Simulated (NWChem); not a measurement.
|  | SMILES | formula | geometry optimised at |
|---|---|---|---|
| A | O=S(=O)(O)C(F)(F)F | CHF3O3S | PBE0/def2-SVP |
| B | [OH][ZrH2][OH] | ZrH4O2 | PBE0/def2-SVP |
| C | [OH][W]([F])([F])([F])([F])[F] | WHOF5 | PBE-D3(BJ)/def2-SVP |
| D | CC(=O)C=C(C)O | C5H8O2 | PBE0/def2-SVP |

Question: Rank by vertical ionisation energy (ΔSCF), lowest first, as NWChem gives it at B3LYP/def2-SVP; def2 core potentials past Kr. Flexible species stand in one conformer each, which need not be the lowest.

Answer: D (8.93 eV), B (9.78 eV), A (12.06 eV), C (13.53 eV)
